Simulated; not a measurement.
C₂H₁₀B₂⁺, that is diborane mono Et with one electron fewer. Total charge 1; doublet. Geometry PBE-D4/def2-SVP, that of the neutral singlet; atoms count from 1.

```xyz
14

B    -0.859    0.509   -0.362
C     0.676    0.899   -0.375
C     1.683   -0.076    0.242
H    -1.689    1.258   -0.841
H    -1.297    0.171    0.882
B    -1.509   -1.008    0.329
H    -0.759   -1.818    0.830
H    -2.706   -1.196    0.281
H    -1.085   -0.726   -0.888
H     0.754    1.900    0.110
H     0.940    1.111   -1.438
H     1.659   -1.064   -0.261
H     2.724    0.302    0.175
H     1.469   -0.262    1.315
```

Q: Estimate the Mulliken populations from the PBE0/def2-TZVP orbitals of the program.

A: 
```
atom  charge (e)  spin (α − β)
  B1       -0.16          0.18
  C2       -0.22          0.27
  C3       -0.35          0.08
  H4        0.17          0.12
  H5        0.23          0.00
  B6       -0.23          0.05
  H7        0.12          0.06
  H8        0.16          0.11
  H9        0.23          0.00
 H10        0.22          0.01
 H11        0.22          0.01
 H12        0.18          0.00
 H13        0.24          0.09
 H14        0.18          0.00
```
Mulliken values and Mayer orders depend strongly on the basis.

Q: Where does the spin sit?

A: Summed by element: B 0.24, C 0.35, H 0.41, of 1 unpaired in all. Largest on single atoms: C2 0.27, B1 0.18, H4 0.12.

Q: And the Mayer bond orders between bonded heavy atoms (over 0.3)?

A: B1–C2 0.83 (1.58 Å); B1–B6 0.81 (1.79 Å); C2–C3 1.05 (1.53 Å).
